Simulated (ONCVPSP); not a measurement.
Plane-wave convergence, ONCV potential for radium

Ra (Z = 88), optimised norm-conserving Vanderbilt (ONCV), made with ONCVPSP 4.0.1 (PBEsol, fully relativistic). Core [Rn], reference 7s2. Waves: 7s: rc 4.00 bohr, ncon 3, nbas 8, qcut 1.5 1/bohr, 1 projector; p scattering state at 0.39 Ha: rc 4.35 bohr, ncon 4, nbas 7, qcut 1.9 1/bohr, 2 projectors, debl 3.3 Ha; d scattering state at 0.25 Ha: rc 4.35 bohr, ncon 4, nbas 8, qcut 2.6 1/bohr, 3 projectors, debl 2.4 Ha. Local part: polynomial inside 2.60 bohr (lpopt 5, dvloc0 4 Ha). Core correction: polynomial model core, fcfact 0.6.

Open shells are filled in proportion to 2j + 1.

In the p channel the program set the typed energies aside and used 0.050, 3.350 Ha (j = l + 1/2; the other j can differ). In the d channel the program set the typed energies aside and used -0.045, 2.355, 4.755 Ha (j = l + 1/2; the other j can differ).

Question: For each optimised wave give the share of its norm inside rc, the residual kinetic energy above qcut (Ha) and the cutoffs (Ha) for errors of 10, 1, 0.1 and 0.01 mHa per electron.

Answer:

| wave | norm inside rc | residual KE | 10 mHa | 1 mHa | 0.1 mHa | 0.01 mHa |
| --- | --- | --- | --- | --- | --- | --- |
| 7s | 0.355 | 7.9e-04 | 0.5 | 1.1 | 6.5 | 14.2 |
| p projector 1 j=3/2 | 0.341 | 1.3e-03 | 0.6 | 1.9 | 7.0 | 9.7 |
| p projector 2 j=3/2 | 0.164 | 7.6e-01 | 10.6 | 12.4 | 18.6 | 29.0 |
| p projector 1 j=1/2 | 0.424 | 1.2e-05 | 0.5 | 1.2 | 1.6 | 4.2 |
| p projector 2 j=1/2 | 0.178 | 6.2e-01 | 10.5 | 12.4 | 18.5 | 29.0 |
| d projector 1 j=5/2 | 0.572 | 6.1e-05 | 1.8 | 2.5 | 3.4 | 9.1 |
| d projector 2 j=5/2 | 0.245 | 1.2e-01 | 4.4 | 13.1 | 16.4 | 20.3 |
| d projector 3 j=5/2 | 0.197 | 6.4e-01 | 20.9 | 26.9 | 40.4 | 68.2 |
| d projector 1 j=3/2 | 0.627 | 9.7e-05 | 2.0 | 2.6 | 3.8 | 10.6 |
| d projector 2 j=3/2 | 0.252 | 1.4e-01 | 4.5 | 13.8 | 16.8 | 21.8 |
| d projector 3 j=3/2 | 0.202 | 6.1e-01 | 20.9 | 26.8 | 40.2 | 67.8 |

The occupied waves need 1.1 Ha and 6.5 Ha for 1 and 0.1 mHa. The cutoffs count occupied waves only; projector 3 of the d channel, the hardest unoccupied one, needs 27 Ha at the loose tolerance. Note: no bound ghost flagged; GHOST(+) flagged for p1/2 at 106.0 eV, d3/2 at 129.7 eV, p3/2 at 173.1 eV, p1/2 at 315.1 eV, p3/2 at 378.5 eV.

The ONCVPSP run behind this took 12 s on one thread (processor not recorded).
